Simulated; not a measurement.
Computed order of ionisation of livermorium. At each step one electron was removed from each of the four highest sub-shells of the ion before, moves of one valence electron (up to charge 6) and the configuration listed by NIST were tried, and the lowest configuration was kept. Level of theory: Dirac Kohn-Sham, PBE, spin-unpolarised, spherical densities, finite nucleus; Fermi nuclear charge, rms radius of each element as measured or else 0.836 A^(1/3) + 0.57 fm (a radial shooting solver on a logarithmic mesh with Libxc functionals). Sub-shells are occupied by j as written (lower j first in brackets).

| species | lowest configuration found | margin to the next tried (eV) | IE (eV) |
|---|---|---|---|
| Lv28+ | [Hg] 5f(5/2: 6, 7/2: 2) | 10.889 | 793.11 |
| Lv29+ | [Hg] 5f(5/2: 6, 7/2: 1) | 11.137 | 831.70 |
| Lv30+ | [Hg] 5f(5/2: 6, 7/2: 0) | 11.388 | 882.46 |
| Lv31+ | [Hg] 5f(5/2: 5, 7/2: 0) | 0.020 | 916.86 |
| Lv32+ | [Xe] 4f14 5d10 5f(5/2: 5, 7/2: 0) 6s1 | 5.749 | 947.93 |
| Lv33+ | [Xe] 4f14 5d10 5f(5/2: 5, 7/2: 0) | 9.437 | 992.40 |
| Lv34+ | [Xe] 4f14 5d10 5f(5/2: 4, 7/2: 0) | 217.30 | 1033.8 |
| Lv35+ | [Xe] 4f14 5d10 5f(5/2: 3, 7/2: 0) | 217.93 | 1075.7 |
| Lv36+ | [Xe] 4f14 5d10 5f(5/2: 2, 7/2: 0) | 218.52 | 1118.1 |
| Lv37+ | [Xe] 4f14 5d10 5f(5/2: 1, 7/2: 0) | 219.07 | 1161.0 |
| Lv38+ | [Xe] 4f14 5d10 | 219.57 | 1424.4 |
| Lv39+ | [Xe] 4f14 5d(3/2: 4, 5/2: 5) | 48.180 | 1469.2 |

Spin polarisation and multiplet splitting are left out, so open shells lie too high by an amount that depends on their filling.

Run times: 13 timed runs behind this needed 0.19 to 0.23 s of wall time each (median 0.22 s), on one thread (processor not recorded).
